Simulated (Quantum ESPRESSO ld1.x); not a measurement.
Species: Cf LXII. Configuration: [Kr] 4d1.

Method: scalar-relativistic Kohn-Sham, revPBE, spin-unpolarised, spherical densities, point nucleus; computed with ld1.x of Quantum ESPRESSO 7.5.

Energy parts (eV):
total: -813144.2
kinetic: 1004892.5
electron-nucleus: -1947269.5
Hartree: 139647.4
exchange-correlation: -10414.7

Orbitals (lengths in bohr, moments of r in powers of bohr; <r^-3> diverges for s and p1/2):
orbital	occ.	eigenvalue (eV)	<r^-3>
1s	2	-139458	-
2s	2	-29637.9	-
2p	6	-24673.1	62660
3s	2	-10171.3	-
3p	6	-8799.83	16160
3d	10	-7774.27	1693
4s	2	-4828.55	-
4p	6	-4324.14	5617
4d	1	-3915.71	585.4
5s	0	-2805.12	-
5p	0	-2572.87	2547

The highest occupied level is 4d at -3915.7 eV. The density falls to 0.001 e/bohr^3 at r = 0.75 bohr. Summed over all electrons, <r^2> = 1.156 bohr^2, which gives a Langevin (diamagnetic) susceptibility term of -0.916 x 10^-6 cm^3/mol.

Time and hardware: the calculation behind this took 0.89 s of wall time on one thread of Intel Xeon at 2.6 GHz. The host was shared, so the time is rough.
